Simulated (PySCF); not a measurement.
Löwdin shares of the frontier orbitals

CH10B2P2S.
Z-matrix (Å and degrees, PBE0-D3(BJ)/def2-SVP geometry), rows numbered from 1:
```
C 
S   1  1.8139
B   2  1.8564  1  100.57
P   3  1.9701  2  116.96  1  -169.20
B   4  1.9710  3   91.52  2  -143.89
P   5  1.9699  4   86.14  3    19.91
H   1  1.1004  2  111.48  3   -63.57
H   1  1.0987  2  107.76  3   177.52
H   1  1.0998  2  110.91  3    58.29
H   3  1.2206  2  117.02  1   -42.33
H   4  1.4163  3  112.33  2   -26.86
H   4  1.4159  3  118.09  2    90.25
H   5  1.2178  4  105.94  3   -85.67
H   5  1.2096  4  118.65  3   141.24
H   6  1.4159  3  113.35  2    21.52
H   6  1.4167  3  119.90  2   -98.14
```

Method: TDDFT CAM-B3LYP/def2-SVPD, vertical, gas phase, core orbitals frozen in the response in PySCF.

Kohn–Sham orbitals with the atoms that hold most of them (Löwdin shares over 4%, at most four atoms; ? is withheld):

```csv
orbital,ε (eV),atoms
LUMO+2,1.03,"S2 26%, H11 16%, P4 14%, P6 9%"
LUMO+1,0.72,"B5 21%, P4 14%, P6 14%, B3 11%"
LUMO,0.42,"P6 17%, P4 17%, B3 14%, H16 13%"
HOMO,?,?
HOMO-1,-9.30,?
HOMO-2,-9.52,"S2 28%, P4 19%, B3 17%, C1 9%"
HOMO-3,-10.22,"P6 27%, B5 25%, P4 20%, H16 5%"
```

(1) Which atoms hold the HOMO-1, and with what shares?

(2) Which atoms hold the HOMO, and with what shares?

(3) What is the HOMO energy, and the HOMO–LUMO gap?

## Answers

(1) S2 (bonded to B and C) 35%; B3 (bonded to 2 P, S and H) 17%; B5 (bonded to 2 P and 2 H) 12%; P6 (bonded to 2 B and 2 H) 8%. By element: sulfur 35%, boron 29%, phosphorus 8% or more.

(2) S2 (bonded to B and C) 64%; C1 (bonded to S and 3 H) 9%; B3 (bonded to 2 P, S and H) 9%; P6 (bonded to 2 B and 2 H) 8%.

(3) ε(HOMO) = -7.35 eV; the gap is 7.77 eV (0.2854 hartree).

Q: How does S1 compare with the orbital gap of 7.77 eV?

A: S1 is at 5.08 eV (f = 0.0075), 2.69 eV below the gap, made of HOMO→LUMO (86%). Without the coupling terms of the response equations the lowest excitation would equal the gap.

Next come S2 at 5.29 eV (f 0.0015), HOMO→LUMO+1 (46%), HOMO→LUMO+2 (25%); S3 at 5.46 eV (f 0.013), HOMO→LUMO+2 (54%), HOMO→LUMO+1 (35%); S4 at 6.01 eV (f 0.027), HOMO→LUMO+3 (82%); S5 at 6.31 eV (f 0.032), HOMO→LUMO+4 (47%), HOMO→LUMO+5 (38%).

One conformer stands for the species.

Cost: the TDDFT CAM-B3LYP/def2-SVPD run behind this (16 atoms in its input) took 91 s on one thread (processor not recorded).
